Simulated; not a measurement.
The numbers below are computed, except where a source is named.
Rn2+, configuration [Xe] 4f14 5d10 6s1 6p4 7s1 (not the ground configuration).

Level of theory: scalar-relativistic Kohn-Sham, exchange-only LDA, spin-polarised, spherical densities, point nucleus; open shells are filled with parallel spins first (spin-orbit coupling, left out, can overturn this in heavy ions) (a radial shooting solver on a logarithmic mesh with Libxc functionals).

Energy parts (hartree):
part                   energy
total             -23533.1996
kinetic            27009.6161
electron-nucleus  -59013.5084
Hartree             8868.2117
exchange            -397.5190

Orbitals (lengths in bohr, moments of r in powers of bohr):
\begin{tabular}{lrrr}
orbital & occ. & eigenvalue (hartree) & <r^4> \\ \hline
1s up & 1 & -3623.495 & 2.782e-07 \\
1s down & 1 & -3623.490 & 2.782e-07 \\
2s up & 1 & -660.5752 & 0.00003934 \\
2s down & 1 & -660.5730 & 0.00003934 \\
2p up & 3 & -560.2489 & 0.00003379 \\
2p down & 3 & -560.2462 & 0.00003379 \\
3s up & 1 & -162.6546 & 0.001401 \\
3s down & 1 & -162.6519 & 0.001401 \\
3p up & 3 & -134.3028 & 0.001601 \\
3p down & 3 & -134.3000 & 0.001601 \\
3d up & 5 & -107.1575 & 0.001230 \\
3d down & 5 & -107.1550 & 0.001230 \\
4s up & 1 & -39.41764 & 0.02963 \\
4s down & 1 & -39.41341 & 0.02962 \\
4p up & 3 & -30.13754 & 0.04027 \\
4p down & 3 & -30.13288 & 0.04026 \\
4d up & 5 & -19.95887 & 0.05244 \\
4d down & 5 & -19.95373 & 0.05241 \\
4f up & 7 & -8.85667 & 0.07202 \\
4f down & 7 & -8.85121 & 0.07191 \\
5s up & 1 & -8.30281 & 0.6188 \\
5s down & 1 & -8.29106 & 0.6159 \\
5p up & 3 & -5.58391 & 1.058 \\
5p down & 3 & -5.56842 & 1.043 \\
5d up & 5 & -2.58932 & 2.737 \\
5d down & 5 & -2.55703 & 2.609 \\
6s up & 1 & -1.65243 & 17.90 \\
6s down & 0 & -1.55058 & 17.54 \\
6p up & 3 & -1.05407 & 41.56 \\
6p down & 1 & -0.94309 & 42.39 \\
6d up & 0 & -0.47747 & 219.8 \\
6d down & 0 & -0.37975 & 267.0 \\
7s up & 1 & -0.49724 & 436.9 \\
7s down & 0 & -0.41276 & 511.6 \\
7p up & 0 & -0.35185 & 991.5 \\
7p down & 0 & -0.28039 & 1409 \\
\end{tabular}

The highest occupied level is 7s up at -13.531 eV. The configuration is held as typed, so some empty levels lie below it. Spin moment in Bohr magnetons: 4. The density falls to 0.001 e/bohr^3 at r = 4.74 bohr.

Time and hardware: the run behind this took 0.39 s of wall time on one thread (processor not recorded).
